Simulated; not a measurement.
trans-PtI2(PMe2H)2 (C4H14I2P2Pt). The state is a singlet with charge 0. Geometry r2SCAN-D4/def2-SVP; atoms count from 1.

```xyz
23

Pt   -0.0343    0.0044   -0.0020
I     0.1584   -0.7587   -2.5422
P    -0.3805   -2.1997    0.6080
C    -1.8648   -2.9937   -0.1037
C     1.0021   -3.3382    0.2440
H    -0.5725   -2.3861    2.0023
H    -2.7539   -2.4134    0.1836
H    -1.9686   -4.0300    0.2533
H    -1.7760   -2.9771   -1.2003
H     1.1821   -3.3300   -0.8415
H     1.9079   -2.9754    0.7516
H     0.7726   -4.3602    0.5830
I    -0.1959    0.7631    2.5412
P     0.3284    2.2062   -0.6115
C    -0.9803    3.3977   -0.1547
C     1.8846    2.9294    0.0171
H     0.4424    2.4008   -2.0132
H    -1.9320    3.0745   -0.6015
H    -0.7313    4.4104   -0.5077
H    -1.0891    3.3928    0.9401
H     1.8625    2.8960    1.1168
H     2.7298    2.3197   -0.3347
H     2.0084    3.9674   -0.3282
```

In the def2 sets I, Pt take a core potential; there is no spin–orbit coupling.

Estimate the Mulliken populations from the PBE0/def2-TZVP orbitals of the program.


```tsv
atom	charge (e)	d electrons
Pt1	0.26	8.66
I2	-0.46	–
P3	0.11	–
C4	-0.41	–
C5	-0.41	–
H6	0.09	–
H7	0.16	–
H8	0.15	–
H9	0.17	–
H10	0.17	–
H11	0.16	–
H12	0.15	–
I13	-0.46	–
P14	0.10	–
C15	-0.41	–
C16	-0.41	–
H17	0.09	–
H18	0.16	–
H19	0.15	–
H20	0.17	–
H21	0.17	–
H22	0.16	–
H23	0.15	–
```
Mulliken values depend strongly on the basis.

And the Mayer bond orders between heavy atoms (over 0.3)?

Pt1–I2 0.67 (2.66 Å); Pt1–P3 0.80 (2.31 Å); Pt1–I13 0.67 (2.66 Å); Pt1–P14 0.80 (2.31 Å); P3–C4 1.01 (1.83 Å); P3–C5 1.01 (1.83 Å); P14–C15 1.01 (1.83 Å); P14–C16 1.01 (1.83 Å).
